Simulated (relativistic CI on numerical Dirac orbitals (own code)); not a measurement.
Electric-dipole lines of Bh⁷⁹⁺

Calculated at this level of theory: Dirac-Coulomb-Breit CI, separate exchange-only KLI orbitals for each configuration, model QED (radiative potential, 1s self-energy scaled to tabulated hydrogen-like ionisation energies), unscaled Slater integrals (own radial code, finite nucleus).

CI space (outside the closed core [Ne]): 3s²3p⁶3d¹⁰, 3s²3p⁶3d⁹4s, 3s²3p⁶3d⁹4p, 3s²3p⁶3d⁹4d, 3s²3p⁵3d¹⁰4s, 3s²3p⁶3d⁹4f, 3s²3p⁶3d⁸4s², 3s²3p⁵3d¹⁰4p, 3s²3p⁶3d⁸4s4p, 3s²3p⁵3d¹⁰4d, 3s²3p⁶3d⁸4s4d, 3s²3p⁶3d⁹5s, 3s²3p⁶3d⁸4p², 3s²3p⁵3d⁹4s², 3s²3p⁵3d¹⁰4f, 3s²3p⁶3d⁹5p, 3s3p⁶3d¹⁰4s, 3s²3p⁶3d⁸4p4d, 3s²3p⁶3d⁹5d, 3s²3p⁵3d⁹4s4p, 3s²3p⁶3d⁹5f, 3s²3p⁶3d⁹5g, 3s²3p⁶3d⁸4d², 3s²3p⁵3d⁹4s4d, 3s3p⁶3d¹⁰4p, 3s²3p⁵3d⁹4p², 3s²3p⁴3d¹⁰4s², 3s²3p⁶3d⁹6s, 3s3p⁶3d⁹4s², 3s²3p⁵3d¹⁰5s, 3s²3p⁶3d⁹6p, 3s²3p⁵3d⁹4p4d, 3s3p⁶3d¹⁰4d, 3s²3p⁶3d⁹6d, 3s²3p⁴3d¹⁰4s4p, 3s²3p⁵3d¹⁰5p. Levels of other configurations are missing.

```
λ vac (Å)                   Lower                    Upper   A (s⁻¹)  log gf  S velocity/length
   1.6050      3s²3p⁶3d¹⁰ ¹S0 [1]   3s²3p⁶3d⁹5f ¹P°1 [166]  7.52e+14   -0.06               0.95
   1.6822      3s²3p⁶3d¹⁰ ¹S0 [1]   3s²3p⁶3d⁹5f ¹P°1 [120]  8.68e+14    0.04               0.95
   2.0521      3s²3p⁶3d¹⁰ ¹S0 [1]   3s²3p⁵3d¹⁰4d ¹P°1 [69]  6.99e+14    0.12               0.98
   2.1769      3s²3p⁶3d¹⁰ ¹S0 [1]    3s²3p⁶3d⁹4f ¹P°1 [59]  2.02e+15    0.63               0.96
   2.3110      3s²3p⁶3d¹⁰ ¹S0 [1]    3s²3p⁶3d⁹4f ¹P°1 [47]  1.71e+15    0.61               0.96
   2.6364     3s²3p⁶3d⁹4s ³D3 [2]  3s²3p⁵3d⁹4s² ³F°4 [255]  9.11e+13   -0.07               0.98
   4.7706   3s²3p⁶3d⁹4p ³F°4 [10]    3s²3p⁶3d⁹5d ³G5 [101]  5.35e+13    0.30               1.00
   5.0438    3s²3p⁶3d⁹4d ³G3 [32]   3s²3p⁶3d⁹5f ³H°4 [163]  1.01e+14    0.54               0.99
   5.0467    3s²3p⁶3d⁹4d ³G4 [18]   3s²3p⁶3d⁹5f ³H°5 [110]  1.01e+14    0.63               0.99
   5.0526    3s²3p⁶3d⁹4d ³F3 [19]   3s²3p⁶3d⁹5f ³G°4 [113]  7.50e+13    0.41               0.99
   5.2978    3s²3p⁶3d⁹4d ³G5 [27]   3s²3p⁶3d⁹5f ³H°6 [114]  1.09e+14    0.78               0.99
   5.2984    3s²3p⁶3d⁹4d ³G4 [49]   3s²3p⁶3d⁹5f ³H°5 [168]  1.09e+14    0.70               0.99
   5.3085    3s²3p⁶3d⁹4d ³F4 [30]   3s²3p⁶3d⁹5f ³G°5 [117]  9.28e+13    0.63               0.99
   5.7746   3s²3p⁶3d⁹4f ³H°4 [55]    3s²3p⁶3d⁹5g ³I5 [180]  1.87e+14    1.01               1.00
   5.7792   3s²3p⁶3d⁹4f ³H°5 [37]    3s²3p⁶3d⁹5g ³I6 [128]  1.87e+14    1.08               1.00
   5.7822   3s²3p⁶3d⁹4f ³D°2 [38]    3s²3p⁶3d⁹5g ³F3 [130]  1.12e+14    0.60               0.99
   5.7929   3s²3p⁶3d⁹4f ³F°3 [39]    3s²3p⁶3d⁹5g ³G4 [132]  1.33e+14    0.78               0.99
   5.7962   3s²3p⁶3d⁹4f ³G°4 [40]    3s²3p⁶3d⁹5g ³H5 [131]  1.58e+14    0.94               1.00
   5.8012   3s²3p⁶3d⁹4f ³G°3 [57]    3s²3p⁶3d⁹5g ³H4 [183]  1.66e+14    0.88               1.00
   5.8649   3s²3p⁶3d⁹4f ³P°2 [60]    3s²3p⁶3d⁹5g ³D3 [184]  1.67e+14    0.78               0.99
   5.8662   3s²3p⁶3d⁹4f ³H°6 [42]    3s²3p⁶3d⁹5g ³I7 [135]  1.89e+14    1.17               0.99
   5.8693   3s²3p⁶3d⁹4f ¹D°2 [43]    3s²3p⁶3d⁹5g ¹F3 [136]  1.40e+14    0.71               0.99
   5.8746   3s²3p⁶3d⁹4f ³H°5 [61]    3s²3p⁶3d⁹5g ³I6 [185]  1.89e+14    1.10               0.99
   5.8853   3s²3p⁶3d⁹4f ³F°3 [62]    3s²3p⁶3d⁹5g ³F4 [186]  1.67e+14    0.89               0.99
   5.8853   3s²3p⁶3d⁹4f ³F°4 [44]    3s²3p⁶3d⁹5g ³G5 [140]  1.56e+14    0.95               0.99
   5.8886   3s²3p⁶3d⁹4f ³G°4 [63]    3s²3p⁶3d⁹5g ³H5 [187]  1.75e+14    1.00               0.99
   5.8926   3s²3p⁶3d⁹4f ³G°5 [45]    3s²3p⁶3d⁹5g ³H6 [139]  1.70e+14    1.06               0.99
   5.8963   3s²3p⁶3d⁹4f ¹F°3 [46]    3s²3p⁶3d⁹5g ³F4 [138]  1.45e+14    0.83               0.99
   6.3732   3s²3p⁶3d⁹4p ³F°4 [10]     3s²3p⁶3d⁹5s ³D3 [80]  4.69e+13    0.30               1.00
   11.837    3s²3p⁶3d⁹4p ³P°2 [4]    3s²3p⁵3d¹⁰4p ³P1 [21]  2.55e+13    0.21               0.96
   11.894    3s²3p⁶3d⁹4p ³P°2 [4]    3s²3p⁵3d¹⁰4p ³D2 [20]  9.57e+12    0.01               0.97
   11.909    3s²3p⁶3d⁹4p ³F°3 [5]    3s²3p⁵3d¹⁰4p ³D2 [20]  1.23e+13    0.12               0.96
   12.007     3s²3p⁶3d⁹4s ¹D2 [3]   3s²3p⁵3d¹⁰4s ¹P°1 [15]  1.45e+13   -0.03               0.95
   12.047     3s²3p⁶3d⁹4s ³D3 [2]   3s²3p⁵3d¹⁰4s ³P°2 [14]  1.04e+13    0.05               0.95
   12.078    3s²3p⁶3d⁹4p ³P°2 [4]     3s²3p⁶3d⁹4d ³F3 [19]  8.15e+12    0.10               1.01
   12.094    3s²3p⁶3d⁹4p ³F°3 [5]     3s²3p⁶3d⁹4d ³F3 [19]  1.04e+13    0.20               0.98
   12.167    3s²3p⁶3d⁹4p ³F°2 [8]     3s²3p⁶3d⁹4d ³G3 [32]  1.82e+13    0.45               1.02
   12.179    3s²3p⁶3d⁹4p ³F°3 [5]     3s²3p⁶3d⁹4d ³G4 [18]  1.81e+13    0.56               1.02
   12.939     3s²3p⁶3d⁹4s ³D3 [2]    3s²3p⁶3d⁹4p ³D°3 [13]  8.97e+12    0.20               0.99
   12.988     3s²3p⁶3d⁹4s ¹D2 [3]    3s²3p⁶3d⁹4p ³D°3 [13]  6.99e+12    0.09               1.02
   13.054     3s²3p⁶3d⁹4s ³D2 [7]    3s²3p⁶3d⁹4p ³F°3 [23]  1.57e+13    0.45               1.03
   13.060     3s²3p⁶3d⁹4s ³D3 [2]    3s²3p⁶3d⁹4p ³F°4 [10]  1.56e+13    0.55               1.03
   13.097  3s²3p⁵3d¹⁰4s ³P°2 [14]    3s²3p⁵3d¹⁰4p ³D3 [52]  1.54e+13    0.44               1.01
   13.106     3s²3p⁶3d⁹4s ¹D2 [3]    3s²3p⁶3d⁹4p ¹D°2 [11]  1.08e+13    0.14               1.00
   30.889   3s²3p⁶3d⁹4p ³F°4 [10]     3s²3p⁶3d⁹4d ³G5 [27]  1.52e+12    0.38               1.04
```

Terms are leading LS components. Brackets give the number of a level in order of energy, since labels repeat. The list gives strong lines, with weight on those to low levels, among the lowest 400 of 2323 levels, so that lines to higher ones, which can be the strongest, are missing. Levels whose partners in the same complex of configurations lie outside the list can be far off, and so can their lines. Rates are taken at the computed energies, electric ones in the length gauge. A velocity-to-length ratio far from 1 marks an uncertain rate.

At this charge energies of transitions that change n are usually good to better than 1 %, and those within a shell (Δn = 0) to a few per cent.

LS names give the leading component of a level, which can be under half, so a name can repeat, a term be missing and a line seem to break the LS rules.

The calculation behind this took 4.6 s on one thread (processor not recorded).
